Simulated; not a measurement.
A nudged elastic band was laid between two geometries of ClH₃Sn (5 atoms, charge 0, multiplicity 1).

These are results of RKS CAM-B3LYP-D4/def2-SVP, not measurements.

```json
{
  "movable images": "7",
  "climbing image": "yes",
  "spring": "5.0 eV/Å²",
  "optimiser": "quadratic models (default)",
  "start path": "through a guess of the saddle point",
  "force threshold": "0.03 eV/Å",
  "iteration limit": "60",
  "end points": "relaxed"
}
```

First end point:

```xyz
5
Properties=species:S:1:pos:R:3
Sn 0.328 0.000 0.073
Cl 0.723 0.000 2.396
H 1.858 0.000 -0.674
H -0.558 1.415 -0.263
H -0.558 -1.415 -0.263
```

Last end point:

```xyz
5
Properties=species:S:1:pos:R:3
Sn -0.201 0.000 -0.923
Cl 1.547 0.000 1.496
H 2.672 0.000 0.863
H -1.113 1.269 -0.084
H -1.113 -1.269 -0.084
```

**Question.** What changes between the two ends?

**Answer.** Bonds broken: Sn1–Cl2, Sn1–H3. Bonds formed: Cl2–H3.

**Question.** Give the energies along the band, and the barrier.

**Answer.** The forces met the threshold. The highest image is number 4 of 0 to 8, 49.4 kcal/mol above the first end and 18.5 kcal/mol above the last; the last end lies 30.9 kcal/mol above the first. A vibrational analysis at the climbing image gives one clearly imaginary mode, 1097i cm⁻¹: a first-order saddle point. The orbitals stay closed-shell, which can raise the energy where a bond breaks towards radicals; this wasn't checked here.

| image | path coordinate (Å) | energy (kcal/mol) | Sn1–Cl2 (Å) | Sn1–H3 (Å) | Cl2–H3 (Å) |
| --- | --- | --- | --- | --- | --- |
| 0 | 0.00 | 0.0 | 2.36 | 1.70 | 3.27 |
| 1 | 0.37 | 3.4 | 2.36 | 1.69 | 2.92 |
| 2 | 0.74 | 15.7 | 2.40 | 1.68 | 2.50 |
| 3 | 1.12 | 36.7 | 2.52 | 1.69 | 2.09 |
| 4 | 1.49 | 49.4 | 2.67 | 1.80 | 1.70 |
| 5 | 1.85 | 39.9 | 2.84 | 2.11 | 1.37 |
| 6 | 2.21 | 34.3 | 3.00 | 2.54 | 1.30 |
| 7 | 2.57 | 32.0 | 2.98 | 2.96 | 1.29 |
| 8 | 2.93 | 30.9 | 2.98 | 3.38 | 1.29 |

**Question.** What is the geometry of the highest image?

**Answer.** 
```xyz
5
Properties=species:S:1:pos:R:3
Sn 0.244 0.000 -0.438
Cl 1.316 0.000 2.011
H 1.843 0.000 0.393
H -0.805 1.364 -0.349
H -0.805 -1.364 -0.349
```

**Question.** What are the harmonic wavenumbers there?

**Answer.** 1097i, 252, 415, 554, 604, 790, 1570, 1894, 1906 cm⁻¹.

The band took 8 iterations and about 80 core-seconds.

Time of the run: 42 s on 2 threads of AMD EPYC 9R45 96-Core Processor (Zen 5), with other jobs on the host, peak memory 0.15 GiB.
